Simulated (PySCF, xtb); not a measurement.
Al(Cl)(OMe)(SeH) (CH4AlClOSe), SMILES C[O][Al]([Cl])[SeH].

GFN2-xTB in xtb at its own geometry gives an orbital gap of 3.50 eV and a dipole moment of 1.62 D.

The structure is a stationary point at ωB97X-D3(BJ)/def2-SVP. The structure was generated by enumeration; whether it is a known compound was not checked. The values are those of a single conformer.

Question: What does PBE/def2-TZVP (PySCF) give? (An estimate is asked for; the answer gives what the named calculation found.)

Answer: gap 4.82 eV (levels -6.36 and -1.55 eV), dipole 0.71 D.
